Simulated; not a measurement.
Reactions of C₃H₇BS (`CB(C)C=S`).

Isolated molecules relaxed with PBE0-D4/def2-TZVP; ΔE leaves out vibrations. CBS: MP2 limit from def2 TZ/QZ plus the TZ coupled-cluster correction, frozen cores. This one scheme is used for every species. Functionals use def2-TZVPP. Triplets are unrestricted, without spin–orbit coupling. For Ge outer-core shells are correlated without core-valence functions, which leaves a few kJ/mol of doubt a bond. Scalar relativity is left out up to krypton. Each species was taken in one conformer, which may not be the lowest.

```tsv
reaction	CCSD(T)/CBS(def2) (kJ/mol)
`CB(C)C=S` + H₂ → `CBC=S` + CH₄	-17
`CB(C)C=S` + `[OH][Ge][Cl]` → `C[O][Ge][Cl]` + `CBC=S`	105
`CB(C)C=S` + H₂ → `CBC` + `C=S`	6
`CB(C)C=S` + H₂S → `CB(C)S` + `C=S`	?
`CB(C)C=S` + NH₃ → `CB(C)N` + `C=S`	-108
`CB(C)C=S` + `CCl` → `CB(C=S)CCl` + CH₄	-8
`CB(C)C=S` + `N[SiH](N)O` → `CN[SiH](N)O` + `CBC=S`	93
`CB(C)C=S` → `CBC=S` + `[CH2]` (triplet)	?
`CB(C)C=S` + `OC=S` → `S=COC=S` + `CBC`	?
`CB(C)C=S` + HCl → `CB(C)Cl` + `C=S`	-80
```

Fill in the missing values. (Best estimate.)

Computed: `CB(C)C=S` + H₂S → `CB(C)S` + `C=S`: -69.0 kJ/mol; `CB(C)C=S` → `CBC=S` + `[CH2]` (triplet): +486.1 kJ/mol; `CB(C)C=S` + `OC=S` → `S=COC=S` + `CBC`: +63.3 kJ/mol.

Largest T1 diagnostic: 0.019, for `CBC=S`.

Wall-clock times of runs on species here (2 to 13 atoms): PBE0-D4/def2-TZVPP single point (21 runs), 0.05 to 4.8 s each; PBE0-D4/def2-TZVP vibrational analysis (19 runs), 0.15 s to 4.4 min each. They ran on 2 to 4 threads of various AMD EPYC, Arm Neoverse and Intel Xeon processors (where recorded). Some hosts were shared with other jobs. The program was a development build.
